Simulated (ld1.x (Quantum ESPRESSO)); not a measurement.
Configuration tests for Np (TM)

| Item | Value |
| --- | --- |
| Element | neptunium (Np) |
| Generator | ld1.x (Quantum ESPRESSO) 7.5 |
| Type | norm-conserving Troullier–Martins (Kleinman–Bylander form) |
| Functional | PBEsol |
| Relativity | fully relativistic |
| Frozen core | [Xe] 4f14 5d10 |
| Valence charge | 15 |
| Reference configuration | 5f4 6s2 6p6 6d1 7s1.75 7p0.25 |
| Partial waves | 6s (bound): rc 2.60 bohr; 6d (bound): rc 3.20 bohr; 5f (bound): rc 1.65 bohr; 6p (bound): rc 1.70 bohr |
| Local potential | the p channel |
| Core correction | none |

Open shells are filled in proportion to 2j + 1 (rel_dist='average').

Occupied shells without a wave of their own: 7p, 7s. They enter only through the test configuration that unscreens the potential.

Energies are relative to the spin-unpolarised reference configuration 5f4 6s2 6p6 6d1 7s1.75 7p0.25; without spin polarisation the order of configurations can differ from experiment. Not all tests gave a result: 2 of 7 tests not solved or not reliable. Left out of the table: 5f5 6s2 6p6 6d0 7s2 7p0 (an occupied level unbound or not found, printed error +46 meV); 5f4 6s2 6p6 6d1 7s0 7p1 (an occupied level unbound or not found, printed error -1.9 eV). The p channel is local and has no spin–orbit splitting in the pseudo-atom.

Task: Give the all-electron excitation energy and the error of the potential for: 5f4 6s2 6p6 6d1 7s2 7p0; 5f4 6s2 6p6 6d1 7s1 7p0; 5f4 6s2 6p6 6d1 7s0 7p0; 5f3 6s2 6p6 6d2 7s2 7p0; 5f3 6s2 6p6 6d0 7s0 7p0.

Result:

```csv
valence configuration,charge,ΔE all-electron (eV),error AE − PS (meV)
5f4 6s2 6p6 6d1 7s2 7p0,0,-0.796,+21
5f4 6s2 6p6 6d1 7s1 7p0,+1,6.069,+244
5f4 6s2 6p6 6d1 7s0 7p0,+2,18.309,+82
5f3 6s2 6p6 6d2 7s2 7p0,0,2.223,+135
5f3 6s2 6p6 6d0 7s0 7p0,+4,70.543,+804
```

Levels in the configuration 5f4 6s2 6p6 6d1 7s0 7p0:

```json
{"level": "5f j=5/2", "all-electron (eV)": "-17.915", "pseudo (eV)": "-17.689"}
{"level": "5f j=7/2", "all-electron (eV)": "-16.934", "pseudo (eV)": "-16.692"}
{"level": "6s j=1/2", "all-electron (eV)": "-63.030", "pseudo (eV)": "-62.773"}
{"level": "6p j=1/2", "all-electron (eV)": "-44.556", "pseudo (eV)": "-37.147"}
{"level": "6p j=3/2", "all-electron (eV)": "-34.863", "pseudo (eV)": "-37.147"}
{"level": "6d j=3/2", "all-electron (eV)": "-14.716", "pseudo (eV)": "-14.072"}
{"level": "6d j=5/2", "all-electron (eV)": "-13.986", "pseudo (eV)": "-13.325"}
```

These tests converged, but a pseudo level misses the all-electron one widely, so the file describes the atom poorly there or has found another state: 5f4 6s2 6p6 6d1 7s2 7p0: 6p by 8.1 eV; 5f4 6s2 6p6 6d1 7s1 7p0: 6p by 7.8 eV; 5f4 6s2 6p6 6d1 7s0 7p0: 6p by 7.4 eV; 5f3 6s2 6p6 6d2 7s2 7p0: 6p by 8.6 eV; 5f3 6s2 6p6 6d0 7s0 7p0: 6p by 7.9 eV. ld1.x printed “convergence not achieved” for 3 of the counted tests; their residual had stalled under 1e-8, short of the target of 1e-14. The 7p, 7s levels have no wave, so the channel is fitted at the deeper level alone: the likely source of the large errors.

An occupied level of the Bessel-basis test differs from the generator's by 1.12 Ry, so cutoffs and ghosts were not judged. The potential misses its own reference levels by up to 6.9 eV, so it is not fit for use.

The run behind this took 8.3 s (wall time) on one thread (processor not recorded).
